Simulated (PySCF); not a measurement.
Method: B3LYP-D3(BJ)/def2-TZVP // PBE0-D4/def2-TZVP run with PySCF. Gas-phase values, no solvent. One relaxed conformer stands for a flexible species; it need not be the lowest. B3LYP has the VWN-RPA correlation part, as in Gaussian. Delta-SCF ions had no search for a lower state. Excitations are Tamm–Dancoff values on a coarser integration grid. The basis has no diffuse functions, so Rydberg states are missing or too high.

Reference species (SMILES): `N/C=[SiH]\N` (neutral, multiplicity 1).

| Item | Result |
|---|---|
| LUMO | -1.15 eV |
| vertical ionisation energy (Delta-SCF) | 6.98 eV |
| T1 excitation (TDA) | 1.54 eV |

Changed species: `[SiH2](N)N=C`.

What does the change do to the LUMO, vertical ionisation energy (Delta-SCF) and T1 excitation (TDA)?

the LUMO rises by 0.10 eV, to -1.05 eV; the vertical ionisation energy (Delta-SCF) increases by 2.07 eV, to 9.05 eV; the T1 excitation (TDA) increases by 1.93 eV, to 3.47 eV.
